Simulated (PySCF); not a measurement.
## Electron correlation in No⁹¹⁺ (nobelium, charge +91)

[Ne] 3s1, 2S determinant. Computed with PySCF 2.14 in an even-tempered Gaussian basis (16 s from 37 bohr⁻², ratio 2.5; 13 p from 48 bohr⁻², ratio 2.5; 4 d from 170 bohr⁻², ratio 2.7; 4 f from 260 bohr⁻², ratio 2.7), with the spin-free X2C one-electron Hamiltonian (Gaussian nucleus). Frozen: 1s2; 9 electrons correlated; the 18 highest virtual orbitals of each spin left out.

| level | correlation energy (mhartree) |
| --- | --- |
| CCSD | -408.05 |
| (T) | -0.04 |
| CCSD(T) | -408.09 |

Diagnostics: T1 = 1.9e-05, D1 = 0.0001, largest double amplitude 0.001.

Q: Is a single reference adequate?

A: Yes, within this model without spin-orbit coupling: T1 lies below 0.03 and no double amplitude reaches 0.07.

At this charge the one-electron X2C treatment keeps the bare 1/r₁₂, with no two-electron picture change or Breit term. The effect here is smaller than on the frozen 1s shell; and a scalar Hamiltonian misses the large spin-orbit splitting of the p shells, which matters for ns² → np² pairs.
